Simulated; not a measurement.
Values are calculated unless marked as measured or tabulated.
Pm3+, 58 electrons, occupied as [Xe] 4f2 5d2 (not the ground configuration).

Level of theory: Dirac Kohn-Sham, SOGGA, spin-unpolarised, spherical densities, finite nucleus; open shells fill j = l - 1/2 first; Fermi nuclear charge, rms radius 4.962 fm (a radial shooting solver on a logarithmic mesh with Libxc functionals).

Energy parts (eV):
| part | energy |
|---|---|
| total | -272661.92 |
| kinetic | 294816.41 |
| electron-nucleus | -664582.71 |
| Hartree | 103192.32 |
| exchange-correlation | -6087.94 |

Orbitals (lengths in bohr, moments of r in powers of bohr):
orbital  occ.  eigenvalue (eV)   <1/r>      <r^4>
1s1/2       2        -45000.93   67.40  1.419e-06
2s1/2       2        -7354.428   15.98  0.0002292
2p1/2       2        -6967.827   15.97  0.0001430
2p3/2       4        -6408.162   14.29  0.0001828
3s1/2       2        -1644.700   5.798   0.009109
3p1/2       2        -1478.816   5.714   0.008373
3p3/2       4        -1366.366   5.293    0.01007
3d3/2       4        -1077.515   5.165   0.007483
3d5/2       6        -1053.167   5.059   0.007924
4s1/2       2        -365.7854   2.432     0.2224
4p1/2       2        -302.3957   2.331     0.2545
4p3/2       4        -277.2645   2.191     0.3035
4d3/2       4        -172.5838   1.983     0.4316
4d5/2       6        -168.0250   1.949     0.4561
5s1/2       2         -76.6618  0.9876      6.149
5p1/2       2         -57.9738  0.8904      9.240
5p3/2       4         -53.7948  0.8417      11.13
4f5/2       2         -46.1108   1.508      1.645
4f7/2       0         -45.4836   1.496      1.700
5d3/2       2         -27.9999  0.6330      36.00
5d5/2       0         -27.5159  0.6230      38.07
6s1/2       0         -23.1238  0.4153      160.9
6p1/2       0         -18.3713  0.3624      273.0
6p3/2       0         -17.6181  0.3482      314.5

The highest occupied level is 5d3/2 at -28.000 eV. The configuration is held as typed, so some empty levels lie below it. Summed over all electrons, <r^2> = 41.39 bohr^2, which gives a Langevin (diamagnetic) susceptibility term of -32.8 x 10^-6 cm^3/mol. The density falls to 0.001 e/bohr^3 at r = 3.62 bohr.

Timing: the run behind this took 0.15 s (wall time) on one thread (processor not recorded).
